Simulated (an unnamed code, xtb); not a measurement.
## Ligand exchange: C4H4BrN + NaCl → C4H4ClN + NaBr

Species: C4H4BrN `Brc1ccc[nH]1`, singlet; NaCl, singlet; C4H4ClN `Clc1ccc[nH]1`, singlet; NaBr, singlet. The partners trade Br for Cl: C–Br and Na–Cl bonds give way to C–Cl and Na–Br.

Shapes, held fixed at every level: PBE0-D4/def2-TZVP. Programs: unnamed code, xtb 6.7.1. The zero-point and thermal change to 298 K, harmonic and unscaled (PBE0-D4/def2-TZVP), is +0.7 kJ/mol.

```tsv
level	kind	ΔH(298 K) (kJ/mol)	less CCSD(T)/def2-TZVPP	core time (sum over the molecules)
GFN2-xTB	semi-empirical	-52.8	-38.8	–
HF/def2-SVP	Hartree–Fock	-22.9	-8.9	–
HF/def2-TZVPP	Hartree–Fock	-26.6	-12.6	–
PBE0-D4/def2-TZVPP	global hybrid	-20.2	-6.2	26 s
r2SCAN0-D4/def2-TZVPP	global hybrid	-21.2	-7.2	41 s
wB97M-V/def2-TZVPP	range-separated hybrid	-18.8	-4.8	85 s
wB97X-V/def2-TZVPP	range-separated hybrid	-18.6	-4.6	54 s
CCSD(T)/def2-SVP	coupled cluster or CI	-27.1	-13.1	45 s
CCSD(T)/def2-TZVPP	coupled cluster or CI	-14.0	0.0	19 min
```

The highest level, CCSD(T)/def2-TZVPP, gives ΔH(298 K) = -14.0 kJ/mol; the levels span -52.8 to -14.0. The column of differences is taken from that level and isn't an error. No measured value is set beside it here. Relativity is left out for Br. Outer-core shells of Br, Na are correlated in most correlated rows, in sets that cover them unevenly. CCSD(T)/def2-TZVPP lies outside the range of all other levels here, so it shouldn't be taken on trust. Core time is wall time times threads, on shared x86 and Arm servers, and rough.

Cost (wall time), on various AMD EPYC and Intel Xeon processors (where recorded): CCSD(T)/def2-TZVPP single point in the unnamed code (4 runs, 2 to 10 atoms), 0.55 s to 3.1 min each on 2 to 4 threads. Each time covers all that its run computed. Some hosts were shared, so the times are rough. The unnamed code was a development build.
